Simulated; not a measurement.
The numbers below are computed, except where a source is named.
U4+, 88 electrons, occupied as [Rn] 5f2 (the NIST ground configuration). Code: a radial shooting solver on a logarithmic mesh with Libxc functionals. Model: Dirac Kohn-Sham, Slater X-alpha with alpha = 0.667, spin-unpolarised, spherical densities, point nucleus; open shells are shared between the two j in proportion to 2j + 1.

Radial electron density D(r) = 4 pi r^2 rho(r):

```
   r/bohr * D(r) (the largest magnitude, 178, reaches the edge; | marks zero)
 0.001311 |         *
 0.001763 |             *
 0.002352 |                   *
 0.003162 |                          *
 0.004251 |                                 *
 0.005715 |                                       *
 0.007623 |                                           *
  0.01025 |                                           *
  0.01378 |                                        *
  0.01838 |                                      *
  0.02471 |                                          *
  0.03322 |                                                   *
  0.04431 |                                                      *
  0.05957 |                                               *
  0.08009 |                                            *
   0.1077 |                                                    *
   0.1436 |                                               *
   0.1931 |                                 *
   0.2596 |                                    *
   0.3462 |                                 *
   0.4655 |                 *
   0.6259 |           *
   0.8347 |        *
    1.122 |    *
    1.509 |  *
    2.029 |*
    2.706 *
    3.638 *
    4.891 *
```

D(r) has 4 maxima, at r = 0.00880, 0.0422, 0.118, 0.290 bohr, and minima at 0.0181, 0.0745, 0.209 bohr, inside which lie 2.07, 10.94, 30.21 electrons.

Run time: the calculation behind this needed 0.28 s of wall time on one thread (processor not recorded).
